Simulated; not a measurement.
Ionisation ladder of fermium, from Fm XLV to Fm LXVI. Each ion is in the ground configuration listed by NIST, and IE = E(next ion) - E(this ion). Method: Dirac Kohn-Sham, BLYP, spin-unpolarised, spherical densities, finite nucleus; open shells fill j = l - 1/2 first; Fermi nuclear charge, rms radius 5.89 fm (estimated from 0.836 A^(1/3) + 0.57 fm); computed with a radial shooting solver on a logarithmic mesh with Libxc functionals.

species        configuration  E (hartree)  IE, Delta-SCF (eV)  -e(HOMO) (eV)   HOMO  <r> HOMO (bohr)  IE, NIST (eV)    kind  error (eV)
Fm XLV        [Kr] 4d10 4f10  -33746.8768              2213.6         2174.3  4f7/2            0.283           2120  theory       +93.6
Fm XLVI        [Kr] 4d10 4f9  -33665.5290              2292.8         2253.0  4f7/2            0.280           2210  theory       +82.8
Fm XLVII       [Kr] 4d10 4f8  -33581.2708              2373.0         2332.7  4f7/2            0.278           2300  theory       +73.0
Fm XLVIII      [Kr] 4d10 4f7  -33494.0645              2454.2         2413.5  4f7/2            0.276           2390  theory       +64.2
Fm XLIX        [Kr] 4d10 4f6  -33403.8730              2561.0         2519.2  4f5/2            0.269           2490  theory       +71.0
Fm L           [Kr] 4d10 4f5  -33309.7585              2645.2         2602.9  4f5/2            0.267           2590  theory       +55.2
Fm LI          [Kr] 4d10 4f4  -33212.5481              2730.5         2687.7  4f5/2            0.265           2680  theory       +50.5
Fm LII         [Kr] 4d10 4f3  -33112.2048              2816.7         2773.4  4f5/2            0.263           2760  theory       +56.7
Fm LIII        [Kr] 4d10 4f2  -33008.6914              2904.0         2860.2  4f5/2            0.261           2850  theory       +54.0
Fm LIV         [Kr] 4d10 4f1  -32901.9715              2992.2         2948.0  4f5/2            0.259           2950  theory       +42.2
Fm LV              [Kr] 4d10  -32792.0087              3404.9         3364.7  4d5/2            0.285           3403  theory        +1.9
Fm LVI              [Kr] 4d9  -32666.8801              3485.8         3445.3  4d5/2            0.283           3480  theory        +5.8
Fm LVII             [Kr] 4d8  -32538.7800              3567.2         3526.4  4d5/2            0.282           3561  theory        +6.2
Fm LVIII            [Kr] 4d7  -32407.6878              3649.2         3608.1  4d5/2            0.281           3647  theory        +2.2
Fm LIX              [Kr] 4d6  -32273.5828              3731.7         3690.4  4d5/2            0.279           3730  theory        +1.7
Fm LX               [Kr] 4d5  -32136.4449              3814.8         3773.2  4d5/2            0.278           3810  theory        +4.8
Fm LXI              [Kr] 4d4  -31996.2542              3992.0         3948.9  4d3/2            0.269           3986  theory        +6.0
Fm LXII             [Kr] 4d3  -31849.5525              4078.4         4035.1  4d3/2            0.267           4070  theory        +8.4
Fm LXIII            [Kr] 4d2  -31699.6753              4165.3         4121.8  4d3/2            0.266           4160  theory        +5.3
Fm LXIV             [Kr] 4d1  -31546.6030              4252.8         4209.0  4d3/2            0.265           4245  theory        +7.8
Fm LXV                  [Kr]  -31390.3166              4594.4         4552.7  4p3/2            0.277           4586  theory        +8.4
Fm LXVI    [Ar] 3d10 4s2 4p5  -31221.4758              4677.9         4636.1  4p3/2            0.276           4670  theory        +7.9

Reference values: NIST Atomic Spectra Database (exp. = measured, semi-emp. = semi-empirical, theory = theoretical value adopted there). The ionisation energy per charge of the ion left behind rises most, in proportion, at Fm LV ([Kr] 4d10), from 55.412 to 61.908 eV. Spin polarisation and multiplet splitting are left out, so open shells lie too high by an amount that depends on their filling.

Beside tabulated values, note that spin-unpolarised runs miss the spin-polarisation part of the exchange energy of open shells.

Cost: 23 timed runs behind this needed 0.08 to 0.11 s of wall time each (median 0.1 s), on one thread (processor not recorded).
